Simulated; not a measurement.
`NCN[SiH3]` + `CO[SiH2]C` → `CO[SiH2]C[SiH3]` + `NCN`  (formal exchange of groups at the Si–N bond)

Program: an electronic-structure code. Geometries: PBE0-D4/def2-TZVP. ΔE: electronic, gas phase. CBS: MP2 limit from def2 TZ/QZ plus the TZ coupled-cluster correction, frozen cores. DFT in def2-TZVPP. One conformer a species, not always the lowest.

```
        level  ΔE (kJ/mol)
      ωB97X-V         39.7
MP2/CBS(def2)         41.4
```

(1) What does CCSD(T)/CBS give? (Best estimate.)

Largest T1 diagnostic among the species: 0.011.

## Answers

(1) The calculation gave: +39.1 kJ/mol. The listed levels differ from it by 0.6, 2.3 kJ/mol.

In def2-TZVPP, CCSD(T) changes the Hartree–Fock value by −10.7 kJ/mol (the triples alone add −1.5 kJ/mol) and MP2 changes it by −8.4 kJ/mol.

CCSD(T)/CBS has its own doubt, a few kJ/mol and more with outer-core shells, so smaller differences from it don't rank the levels.

Wall times of runs on species here: PBE0-D4/def2-TZVP vibrational analysis (2 runs), 65 s to 1.8 min each. They ran on 2 to 4 threads of Arm Neoverse V1 or Arm Neoverse V2. Shared hosts; development build.
